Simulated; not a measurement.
All-electron atom: Bk45+ in [Kr] 4d10 4f6.

Method: scalar-relativistic Kohn-Sham, LB94 model potential, spin-polarised, spherical densities, finite nucleus; open shells are filled with parallel spins first (spin-orbit coupling, left out, can overturn this in heavy ions); Fermi nuclear charge, rms radius 5.82 fm (estimated from 0.836 A^(1/3) + 0.57 fm); computed with a radial shooting solver on a logarithmic mesh with Libxc functionals.

Energy parts (hartree):
| part | energy |
|---|---|
| kinetic | 37333.6700 |
| electron-nucleus | -75045.6376 |
| Hartree | 7354.9063 |
(The LB94 potential has no energy functional, so no total or exchange-correlation energy is given.)

Orbitals (lengths in bohr, moments of r in powers of bohr):
| orbital | occ. | eigenvalue (hartree) | <r^2> |
|---|---|---|---|
| 1s down | 1 | -4939.681 | 0.0002240 |
| 1s up | 1 | -4939.680 | 0.0002240 |
| 2s down | 1 | -1001.600 | 0.003320 |
| 2s up | 1 | -1001.588 | 0.003320 |
| 2p down | 3 | -829.5748 | 0.003056 |
| 2p up | 3 | -829.5637 | 0.003056 |
| 3s up | 1 | -309.6393 | 0.02113 |
| 3s down | 1 | -309.5949 | 0.02110 |
| 3p up | 3 | -262.3382 | 0.02305 |
| 3p down | 3 | -262.2652 | 0.02300 |
| 3d up | 5 | -224.8118 | 0.01921 |
| 3d down | 5 | -224.7686 | 0.01917 |
| 4s up | 1 | -128.1507 | 0.09054 |
| 4s down | 1 | -127.6532 | 0.09070 |
| 4p up | 3 | -111.9152 | 0.1041 |
| 4p down | 3 | -111.4532 | 0.1044 |
| 4d up | 5 | -97.30372 | 0.1074 |
| 4d down | 5 | -96.84954 | 0.1078 |
| 4f up | 6 | -83.36348 | 0.09275 |
| 4f down | 0 | -82.91990 | 0.09294 |

The highest occupied level is 4f up at -2268.4 eV. The spin density at the nucleus is -46.8 e/bohr^3 (1s 0.4, 2s 14.9, 3s -196.3, 4s 134.2).

The run behind this needed 0.27 s of wall time on one thread (processor not recorded).
